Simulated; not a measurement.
Reaction (hydrogenolysis of a B–Br bond): `CB([SiH3])Br` + H₂ → `CB[SiH3]` + HBr

Calculated with an electronic-structure code (gas phase, PBE0-D4/def2-TZVP geometries, no zero-point term in ΔE). CBS: MP2 limit from def2 TZ/QZ plus the TZ coupled-cluster correction, frozen cores. This one scheme is used for every species. DFT in def2-TZVPP. HSE06 is defined as in plane-wave codes. For Br outer-core shells are correlated without core-valence functions, which leaves a few kJ/mol of doubt a bond. Scalar relativity is left out up to krypton.

| level | ΔE (kJ/mol) | difference from CCSD(T)/CBS |
| --- | --- | --- |
| LDA (SPW92) | 81.7 | 0.4 |
| PBE-D4 | 82.8 | 1.5 |
| r2SCAN-D4 | 82.6 | 1.3 |
| r2SCANh-D4 | 81.3 | 0.0 |
| HSE06-D4 | 78.6 | -2.7 |
| ωB97M-V | 75.6 | -5.7 |
| PBE | 76.6 | -4.7 |
| r2SCAN | 81.2 | -0.1 |
| r2SCAN0 | 77.4 | -3.9 |
| CAM-B3LYP | 63.5 | -17.8 |
| LC-ωPBE | 67.7 | -13.6 |
| MP2/def2-SVP | 82.5 | 1.2 |
| CCSD(T)/def2-TZVPP | 77.5 | -3.8 |
| MP2/def2-QZVPP | 90.3 | 9.0 |
| SCS-MP2/def2-QZVPP | 80.7 | -0.6 |
| HF/CBS(def2) | 51.3 | -30.0 |
| CCSD(T)/CBS | 81.3 | 0 |

Largest T1 diagnostic among the species: 0.012.

The D4 term adds +10.2 kJ/mol with B3LYP and +5.5 kJ/mol with PBE0; it sums over pairs of atoms, weighted by their polarisabilities, and B3LYP, whose exchange is more repulsive, gets the larger term. From r2SCAN to r2SCAN0 (25 % exact exchange), in def2-TZVPP and without D4, ΔE moves by −3.8 kJ/mol.

CCSD(T)/CBS has its own doubt, a few kJ/mol and more with outer-core shells, so smaller differences from it don't rank the levels.

B3LYP here is the variant with VWN-RPA as its local correlation; programs differ in this.

Wall-clock times of runs on species here (2 to 10 atoms): PBE-D4/def2-TZVPP single point (4 runs), 0.1 to 2.7 s each on 2 to 4 threads; r2SCANh-D4/def2-TZVPP single point (4 runs), 0.2 to 5 s each on 2 to 4 threads; CCSD(T)/def2-QZVPP single point (2 runs), 0.15 to 6.5 s each on 2 threads; PBE0-D4/def2-TZVP vibrational analysis (4 runs), 0.15 s to 1.8 min each on 2 to 4 threads. They ran on AMD EPYC 7R13 or AMD EPYC 9R45 (where recorded). Some hosts were shared, so the times are rough. The program was a development build.
